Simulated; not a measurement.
All-electron atom: Ds in [Rn] 5f14 6d9 7d1 (a chosen configuration; the ground configuration is not known). Calculated with a radial shooting solver on a logarithmic mesh with Libxc functionals: Dirac Kohn-Sham, PBE, spin-unpolarised, spherical densities, point nucleus; open shells fill j = l - 1/2 first.

Normalised radial functions P(r) = r R(r) (large component), r in bohr:

```
   r/bohr * 6p1/2 (the largest magnitude, 1.18, reaches the edge; | marks zero)
 0.001114                             |*
 0.001596                             |*
 0.002288                             | *
 0.003253                             | *
 0.004662                             |  *
  0.00663                             |   *
 0.009502                             |    *
  0.01351                             |     *
  0.01937                             |     *
  0.02776                             |  *
  0.03947                            *|
  0.05657                       *     |
  0.08044                      *      |
   0.1153                             |*
   0.1639                             |         *
    0.235                             |    *
   0.3368                 *           |
   0.4789                   *         |
   0.6865                             |              *
   0.9761                             |                          *
    1.399                             |                *
    1.989                             |    *
    2.851                             |*
    4.087                             *
    5.811                             *
    8.329                             *
    11.84                             *
    16.98                             *
    24.14                             *
     34.6                             *
```

6p1/2: eigenvalue -87.326 eV, 4 radial nodes at r = 0.0370, 0.113, 0.260, 0.561 bohr, <r> = 1.05 bohr, 90 % of the charge inside 1.50 bohr.

Time and hardware: the run behind this needed 0.34 s of wall time on one thread (processor not recorded).
